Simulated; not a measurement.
**One elementary step**

Start structure (Si$_{2}$H$_{5}$Cl$_{3}$F$_{2}$, singlet), relaxed at PBE0-D4/def2-TZVP:

```
atom    x (Å)    y (Å)    z (Å)
 Si1  -0.8909   0.7894  -0.6444
 Si2   0.1389  -1.1432  -1.4839
 Cl3  -1.9346   1.7596  -2.1064
 Cl4  -2.1508   0.4668   0.9230
 Cl5   0.5287   2.1703   0.0187
  H6   0.8235  -0.6114   2.0814
  F7   0.7039  -1.3040   1.4621
  H8   0.8269   1.4749   2.0293
  F9   0.9724   0.9180   2.7703
 H10  -0.5181  -2.3336  -0.9007
 H11  -0.0890  -1.0995  -2.9522
 H12   1.5892  -1.0875  -1.1973
```

The step: Si₂H₃Cl₃ ([SiH3][Si]([Cl])([Cl])[Cl]) + HF + HF → Si₂H₂Cl₃F ([F][SiH2][Si]([Cl])([Cl])[Cl]) + HF + H₂; bonds formed: Si2–F7, H6–F9, H8–H12; bonds broken: Si2–H12, H6–F7, H8–F9. Computed with an electronic-structure code (basis: def2-TZVPP and def2-QZVPP); correlated methods freeze the cores. Extrapolation: Hartree–Fock as exp(−7.88 √X), correlation as X^−2.97. Energies below are by CCSD(T) at an estimated basis limit (MP2 extrapolated from triple and quadruple zeta, plus CCSD(T) − MP2 in triple zeta).

(1) What are the electronic barrier and the energy of the step, from the start structure to the end structure? (An estimate is asked for; the value comes from the calculation.)

T1 diagnostic: at most 0.012.

Answers

(1) The calculation gives: Barrier 38.80 kcal/mol; step energy -17.14 kcal/mol (downhill); reverse barrier, their difference, 55.93 kcal/mol. Barrier and step energy count from the start structure, the reverse barrier from the end structure.

The saddle point: One imaginary mode of 1094i cm⁻¹.
```
   pair  start (Å)  saddle (Å)  end (Å)
 Si2–F7       3.00        1.91     1.62
  H6–F9       1.68        1.09     0.93
 H8–H12       4.19        0.94     0.75
Si2–H12       1.48        1.66     3.75
  H6–F7       0.94        1.19     1.81
  H8–F9       0.94        1.22     2.72
```

Zero-point energy (harmonic, PBE0-D4): ZPE is 34.43 kcal/mol at the start and 32.42 kcal/mol at the saddle, so the barrier goes from 38.80 to 36.78 kcal/mol.

Labels in which every atom is bracketed show which atoms are joined, not bond orders.

For scale, one of the runs: CCSD(T)/def2-TZVPP, 342 basis functions, launched by `dft run in.yaml --threads 2 --pin off --events-out ev --progress --plain --max-ram 20480MiB --backend cuda --devices 0, --max-vram 18GiB`. Time: 15 s of wall clock on 2 CPU threads of an AMD EPYC 7R13 and a share of one NVIDIA H100; the host was shared. Peak host memory: 0.82 GiB.
